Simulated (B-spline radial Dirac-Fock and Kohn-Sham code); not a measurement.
Magnetic form factor of the 4f shell of Th³⁹⁺

System: Th³⁹⁺ in the configuration [Kr] 4d10 4f5.

Method: configuration-average Dirac-Fock orbitals. Computed with a radial B-spline solver. ⟨j_K⟩ is the integral of the 4f radial density with the spherical Bessel function j_K(4πsr), s = sin θ/λ.

Hund's rules give S = 5/2, L = 5, J = 5/2 for 4f5, so g = 0.286, and the dipole approximation is F = ⟨j0⟩ + C₂⟨j2⟩ with C₂ = (2 − g)/g = 6.000.

| s (Å⁻¹) | ⟨j0⟩ | ⟨j2⟩ | ⟨j4⟩ | ⟨j6⟩ | F (dipole) |
| --- | --- | --- | --- | --- | --- |
| 0 | 1.0000 | 0.0000 | 0.0000 | 0.0000 | 1.0000 |
| 0.04 | 0.9986 | 0.0006 | 0.0000 | 0.0000 | 1.0019 |
| 0.05 | 0.9978 | 0.0009 | 0.0000 | 0.0000 | 1.0030 |
| 0.06 | 0.9969 | 0.0012 | 0.0000 | 0.0000 | 1.0043 |
| 0.07 | 0.9958 | 0.0017 | 0.0000 | 0.0000 | 1.0059 |
| 0.1 | 0.9914 | 0.0034 | 0.0000 | 0.0000 | 1.0120 |
| 0.12 | 0.9876 | 0.0049 | 0.0000 | 0.0000 | 1.0172 |
| 0.15 | 0.9808 | 0.0077 | 0.0000 | 0.0000 | 1.0268 |
| 0.2 | 0.9660 | 0.0135 | 0.0001 | 0.0000 | 1.0470 |
| 0.25 | 0.9474 | 0.0208 | 0.0002 | 0.0000 | 1.0722 |
| 0.32 | 0.9153 | 0.0333 | 0.0005 | 0.0000 | 1.1149 |
| 0.4 | 0.8707 | 0.0503 | 0.0011 | 0.0000 | 1.1723 |
| 0.51 | 0.7980 | 0.0771 | 0.0027 | 0.0001 | 1.2606 |
| 0.65 | 0.6921 | 0.1140 | 0.0065 | 0.0002 | 1.3764 |
| 0.83 | 0.5462 | 0.1599 | 0.0149 | 0.0009 | 1.5057 |
| 1.06 | 0.3663 | 0.2053 | 0.0317 | 0.0030 | 1.5980 |
| 1.35 | 0.1815 | 0.2302 | 0.0594 | 0.0091 | 1.5626 |

Radial moments of the shell: ⟨r²⟩ = 0.1171, ⟨r⁴⟩ = 0.02198, ⟨r⁶⟩ = 0.006067 in powers of bohr.
